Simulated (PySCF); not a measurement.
## Radial density of At⁴⁸⁺ (astatine, charge +48)

revPBE, [Kr] 4d1, 2D determinant. All numbers are calculated (PySCF 2.14, no relativity, point nucleus, in an uncontracted even-tempered set (17 s from 5.9 bohr⁻², ratio 2.5; 11 p from 7.6 bohr⁻², ratio 2.5; 8 d from 7.6 bohr⁻², ratio 2.5; 4 f from 31 bohr⁻², ratio 2.7; 3 g from 47 bohr⁻², ratio 2.7)).

```json
{"r (bohr)": "0.000346", "4πr²ρ (e/bohr)": "0.6272", "4πr²(ρα − ρβ)": "0.0000"}
{"r (bohr)": "0.000582", "4πr²ρ (e/bohr)": "1.704", "4πr²(ρα − ρβ)": "0.0000"}
{"r (bohr)": "0.000978", "4πr²ρ (e/bohr)": "4.508", "4πr²(ρα − ρβ)": "0.0000"}
{"r (bohr)": "0.00165", "4πr²ρ (e/bohr)": "11.39", "4πr²(ρα − ρβ)": "0.0000"}
{"r (bohr)": "0.00277", "4πr²ρ (e/bohr)": "26.63", "4πr²(ρα − ρβ)": "0.0000"}
{"r (bohr)": "0.00465", "4πr²ρ (e/bohr)": "54.75", "4πr²(ρα − ρβ)": "-0.0001"}
{"r (bohr)": "0.00783", "4πr²ρ (e/bohr)": "91.10", "4πr²(ρα − ρβ)": "-0.0001"}
{"r (bohr)": "0.0132", "4πr²ρ (e/bohr)": "110.2", "4πr²(ρα − ρβ)": "0.0009"}
{"r (bohr)": "0.0222", "4πr²ρ (e/bohr)": "102.0", "4πr²(ρα − ρβ)": "0.0157"}
{"r (bohr)": "0.0373", "4πr²ρ (e/bohr)": "130.0", "4πr²(ρα − ρβ)": "0.1586"}
{"r (bohr)": "0.0627", "4πr²ρ (e/bohr)": "147.6", "4πr²(ρα − ρβ)": "0.8803"}
{"r (bohr)": "0.105", "4πr²ρ (e/bohr)": "125.0", "4πr²(ρα − ρβ)": "1.5656"}
{"r (bohr)": "0.177", "4πr²ρ (e/bohr)": "111.7", "4πr²(ρα − ρβ)": "-0.0115"}
{"r (bohr)": "0.298", "4πr²ρ (e/bohr)": "42.19", "4πr²(ρα − ρβ)": "3.6408"}
{"r (bohr)": "0.502", "4πr²ρ (e/bohr)": "13.46", "4πr²(ρα − ρβ)": "1.1682"}
{"r (bohr)": "0.844", "4πr²ρ (e/bohr)": "0.09831", "4πr²(ρα − ρβ)": "0.0112"}
```

A non-relativistic calculation at this Z misses sizeable relativistic shifts. Spin-orbit coupling, absent here, splits the open shell strongly.

Task: Where is the radial spin density 4πr²(ρα − ρβ) most negative, and why is it negative at all?

Result: Around r = 0.177 bohr, down to -0.0115 e/bohr: exchange with the open shell polarises the paired shells in an unrestricted calculation.
